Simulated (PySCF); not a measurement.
B(H)3(PH3) cation (BH₆P), SMILES B.P (of its parts, which are bonded in the computed structure), charge +1, multiplicity 2. Atoms are numbered in the order given.

```xyz
8

B     -1.3277    -0.0855     0.0000
H     -1.7402    -0.3123     1.1152
H     -2.2149     0.8142     0.0000
H     -1.7402    -0.3123    -1.1152
P      0.5944     0.0138     0.0000
H      1.1369     0.6525     1.1222
H      1.1369     0.6525    -1.1222
H      1.1444    -1.2745     0.0000
```
Charge +1, spin multiplicity 2.

The structure is a stationary point at B3LYP-D3(BJ)/def2-TZVP. A frequency run showed that this geometry is not a minimum. The spin state was assumed, not searched. The isomer is the one that the SMILES or the coordinates give; other isomers of the formula were not compared.

Calculation: B3LYP/def2-TZVPD run with PySCF.

Mulliken values depend strongly on the basis, most of all with diffuse functions as here. ESP charges are fitted to the potential on shells at 1.4 to 2.0 van der Waals radii. Atomic charges (e):

```tsv
atom	Mulliken	meta-Löwdin	ESP fit	Mulliken spin
B1	-0.04	-0.40	0.05	0.43
H2	0.14	0.16	0.07	0.10
H3	0.22	0.25	0.16	0.30
H4	0.14	0.16	0.07	0.10
P5	0.00	0.59	0.13	0.03
H6	0.18	0.08	0.17	0.01
H7	0.18	0.08	0.17	0.01
H8	0.18	0.09	0.18	0.00
```
